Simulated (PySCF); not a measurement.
Ions at one geometry of [Bi(NCS)2]+

PySCF 2.14.0, RKS PBE0, Bi def2-SVP with ECP60, N def2-SVP, C def2-SVP, S def2-SVP; non-relativistic Hamiltonian with scalar-relativistic core potentials where named; density fitting; no spin-orbit coupling; singlets restricted, open shells unrestricted. The geometry is relaxed for charge +1, singlet, vacuum:

```xyz
7

Bi    0.0000    0.0000   -1.1018
N     1.5289    0.0000    0.2906
C     2.5887    0.0000    0.8818
S     3.9325    0.0000    1.6648
N    -1.5289    0.0000    0.2906
C    -2.5887    0.0000    0.8818
S    -3.9325    0.0000    1.6648
```

Energies count from the relaxed state; an electron taken off or put on is at rest in vacuum. Charges and spins are Mulliken's.

```
                     state  energy (eV)  spin squared  charge on Bi1 (e)  spin on Bi1 (e)  dipole about the centre of mass (D)
charge +1, singlet, vacuum         0.00          0.00               1.31             0.00                                 2.06
 charge 0, doublet, vacuum        -7.55          0.75               0.87             0.83                                 4.74
```

**Question.** What does the state charge +2, doublet, vacuum give?

**Answer.** energy (eV) 13.10, spin squared 1.02, charge on Bi1 (e) 1.47, spin on Bi1 (e) -0.43, dipole about the centre of mass (D) 3.88.

With an electron taken off (doublet) the charges change, summed by element, by Bi +0.16 e, N +0.14 e, C +0.07 e, S +0.63 e. The vertical ionisation energy is 13.10 eV, against −ε(HOMO) = 11.66 eV of the relaxed state. The level lies 1.4 eV too high, as is usual for semilocal functionals and global hybrids, which keep a self-interaction error.

With an electron put on (doublet) the charges change, summed by element, by Bi -0.44 e, N +0.01 e, C -0.07 e, S -0.50 e. The vertical electron affinity is 7.55 eV, against −ε(LUMO) = 9.10 eV of the relaxed state.

Open shells may have lower solutions than those found. Spin squared well over S(S+1) tells of spin contamination.

A frequency check found unstable modes (2, the lowest at -29 cm⁻¹), so the relaxed geometry is a saddle point, or these are noise.

Timing: 4 timed runs behind this (inputs of 7 atoms) needed 4.9 to 53 s of wall time each, on 2 threads of Arm Neoverse V1. The hosts were shared with other jobs, which can slow a run.
